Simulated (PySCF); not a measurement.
Isomers of C7H8.

All values: PBE0/def2-SVPD (PySCF) at GFN2-xTB geometries, gas phase, one conformer each. Core orbitals are frozen in the response; Δα² is half the sum of the squared differences of the principal polarisabilities.

(1) Rank by HOMO energy, lowest first.
A. `[CH2:1]=[CH:2][CH2:3][CH:4]=[C:5]1[CH:6]=[CH:7]1` with C1–C2–C3–C4 -116°, C2–C3–C4–C5 -117°
B. `[CH:1]#[C:2][C:3]#[C:4][CH2:5][CH2:6][CH3:7]` with C4–C5–C6–C7 -66°
C. `C#CC=C1CCC1`
D. `CC#C[C@@H]1[C@H]2C[C@@H]12`

(2) Rank by HOMO–LUMO gap, lowest first.
A. `[CH:1]#[C:2][C:3]#[C:4][CH2:5][CH2:6][CH3:7]` with C4–C5–C6–C7 -66°
B. `[CH2:1]=[C:2]([CH3:3])[C:4]1=[CH:5][C:6]1=[CH2:7]` with C1–C2–C4–C5 179°
C. `[CH:1]#[C:2]/[CH:3]=[C:4](/[CH3:5])[CH:6]=[CH2:7]` with C3–C4–C6–C7 180°
D. `[CH:1]#[C:2][C:3]1=[CH:4][C@H:5]1[CH2:6][CH3:7]` with C4–C5–C6–C7 144°
E. `[C@@H]12[C@@H]([C@H]2C1)C#CC`
F. toluene (`c1c(C)cccc1`)

(3) Rank by mean static polarisability, highest first.
A. `[CH2:1]=[C:2]([CH3:3])[C:4]1=[CH:5][C:6]1=[CH2:7]` with C1–C2–C4–C5 179°
B. `C#CC=C1CCC1`
C. `[CH:1]#[C:2]/[CH:3]=[C:4](/[CH3:5])[CH:6]=[CH2:7]` with C3–C4–C6–C7 180°
D. `CC1=C[C@@H]2C=C[C@H]12`
E. toluene (`CC1=CC=CC=C1`)

Answers

(1) B (-7.14 eV), D (-6.97 eV), C (-6.59 eV), A (-5.92 eV).

(2) B (4.41 eV), C (5.02 eV), D (5.68 eV), A (6.66 eV), F (6.81 eV), E (7.79 eV).

(3) C (13.63 Å³), A (13.03 Å³), B (12.32 Å³), E (11.69 Å³), D (10.95 Å³).

All values together:

```csv
SMILES,μ (D),HOMO (eV),LUMO (eV),α (Å³),Δα (Å³)
C#CC=C1CCC1,1.36,-6.59,-0.70,12.32,8.75
Cc1ccccc1,0.39,-6.99,-0.18,11.69,6.51
C=C(C)C1=CC1=C,2.38,-5.87,-1.46,13.03,8.15
CC1=C[C@@H]2C=C[C@H]12,0.47,-6.67,-0.17,10.95,3.40
C#CC1=C[C@H]1CC,0.32,-6.89,-1.20,12.29,7.20
C=CCC=C1C=C1,2.35,-5.92,-0.66,12.52,9.11
C#C/C=C(/C)C=C,0.89,-6.49,-1.47,13.63,11.17
C#CC#CCCC,1.37,-7.14,-0.47,13.12,11.87
CC#C[C@@H]1[C@H]2C[C@@H]12,0.81,-6.97,0.83,11.74,7.94
```

Conformers: `[CH2:1]=[C:2]([CH3:3])[C:4]1=[CH:5][C:6]1=[CH2:7]` with C1–C2–C4–C5 179°; `[CH:1]#[C:2][C:3]1=[CH:4][C@H:5]1[CH2:6][CH3:7]` with C4–C5–C6–C7 144°; `[CH2:1]=[CH:2][CH2:3][CH:4]=[C:5]1[CH:6]=[CH:7]1` with C1–C2–C3–C4 -116°, C2–C3–C4–C5 -117°; `[CH:1]#[C:2]/[CH:3]=[C:4](/[CH3:5])[CH:6]=[CH2:7]` with C3–C4–C6–C7 180°; `[CH:1]#[C:2][C:3]#[C:4][CH2:5][CH2:6][CH3:7]` with C4–C5–C6–C7 -66°.

Cost: 9 timed runs behind this (TDDFT PBE0/def2-SVPD; inputs of 15 atoms) took 21 to 69 s of wall time each (median 27 s), on one thread of various Arm Neoverse processors (where recorded). Some hosts were shared, so the times are rough.
